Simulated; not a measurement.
A set of 12 reactions (substitution), with CCSD(T)/CBS values in kJ/mol:

```
                                                                 reaction     ΔE
                                  `[SiH3]C1C=C1` + H–F → `FC1C=C1` + SiH₄   42.4
                       `CB(F)OC(C)=O` + `P[SeH]` → `C[Se]P` + `CC(=O)OBF`   54.0
`C[CH]1[NH][AlH]1` + `[SH][Sn][SH]` → `C[S][Sn][SH]` + `[CH2]1[NH][AlH]1`   17.3
                   `C[CH2][Mg][CH2]C` + `CCCO` → `CCCOCC` + `C[CH2][MgH]`   41.5
              `CN[SiH](F)Br` + `FC(F)(F)S` → `CSC(F)(F)F` + `N[SiH](F)Br`  -41.3
                      `[CH3][GeH2][Se]C` + `N=O` → `CN=O` + `C[Se][GeH3]`   20.8
  `C[SiH2][SiH2]Br` + `C=C(O)[SiH3]` → `C=C([SiH3])OC` + `[SiH3][SiH2]Br`   74.4
                             `CB(O)CO` + `[SH][Au]` → `C[S][Au]` + `OBCO`   53.5
                                         `CBNCO` + CH₃SH → `CSCO` + `CBN`  -12.6
                                      `CCB(S)S` + `OBO` → `CCOBO` + `SBS`   76.5
           `C[SiH](O)S` + `N[Si](O)(F)Cl` → `CN[Si](O)(F)Cl` + `O[SiH2]S`   93.3
  `C=C[SiH2]S[SiH](F)F` + `C[SiH2]O` → `C=CO[SiH2]C` + `F[SiH](F)S[SiH3]`   71.2
```

Calculated with an electronic-structure code (gas phase, PBE0-D4/def2-TZVP geometries, no zero-point term in ΔE). CCSD(T)/CBS adds triple-zeta CCSD(T) − MP2 to the extrapolated MP2 energy (def2 sets, frozen cores). This one scheme is used for every species. Functionals use def2-TZVPP. B3LYP here is the variant with VWN-RPA as its local correlation; programs differ in this. def2 core potentials past Kr. For Au, Br, Ge, Mg, Se, Sn outer-core shells are correlated without core-valence functions, which leaves a few kJ/mol of doubt a bond. Scalar relativity is left out up to krypton. One conformer a species, not always the lowest.

Problem. Give the mean, mean absolute and largest difference (level minus CCSD(T)/CBS, kJ/mol) for: PBE0-D4, B3LYP-D4, ωB97M-V, B2PLYP, PBE0, B3LYP, MP2/def2-TZVPP, SCS-MP2/def2-TZVPP, CCSD/def2-TZVPP, CCSD(T)/def2-TZVPP, HF/def2-QZVPP, HF/CBS(def2), MP2/CBS(def2), CCSD/CBS(def2). (Best estimate.)

Solution. Computed: 
```
             level  mean  mean absolute  largest
           PBE0-D4  -2.7            4.3    -11.9
          B3LYP-D4  -5.6            6.4    -17.4
           ωB97M-V  -2.1            4.7    -14.6
            B2PLYP  -4.4            5.2    -15.9
              PBE0  -3.5            5.2    -16.7
             B3LYP  -6.9            8.3    -26.1
    MP2/def2-TZVPP   1.2            2.4      5.8
SCS-MP2/def2-TZVPP  -2.1            3.7     -7.0
   CCSD/def2-TZVPP  -0.9            4.9     -9.6
CCSD(T)/def2-TZVPP  -1.0            3.7     -8.7
     HF/def2-QZVPP  -8.1           13.3    -32.4
      HF/CBS(def2)  -8.2           13.3    -32.4
     MP2/CBS(def2)   2.2            5.4     10.4
    CCSD/CBS(def2)   0.2            1.3     -2.8
```

The largest T1 diagnostic in the set is 0.025, for `[SH][Au]` (customary mark 0.02).

CCSD(T)/CBS is a level of theory with its own doubt, and the functionals carry their triple-zeta basis error, so these figures describe this set and don't rank the functionals.

Wall-clock times of runs on species here (2 to 18 atoms): PBE0-D4/def2-TZVPP single point (48 runs), 0.15 to 23 s each on 2 to 4 threads, plus one NVIDIA H100 GPU for 5 of the runs; B97M-V/def2-TZVPP single point (33 runs), 0.45 to 19 s each on 2 to 4 threads, plus one NVIDIA H100 GPU for one of the runs; wB97M-V/def2-TZVPP single point (48 runs), 0.55 to 26 s each on 2 to 4 threads, plus one NVIDIA H100 GPU for 5 of the runs; PBE0-D4/def2-TZVP relaxation (48 runs), 0.76 s to 2.3 min each on 2 to 4 threads, plus one NVIDIA H100 GPU for 6 of the runs; MP2/def2-QZVPP single point (36 runs), 3.6 to 36 s each on 2 to 4 threads, plus one NVIDIA H100 GPU for 6 of the runs; PBE0-D4/def2-TZVP vibrational analysis (33 runs), 1.2 s to 7.1 min each on 2 to 4 threads, plus one NVIDIA H100 GPU for one of the runs. They ran on various AMD EPYC, Arm Neoverse and Intel Xeon processors (where recorded). Some hosts and some GPUs were shared, and the program was a development build.
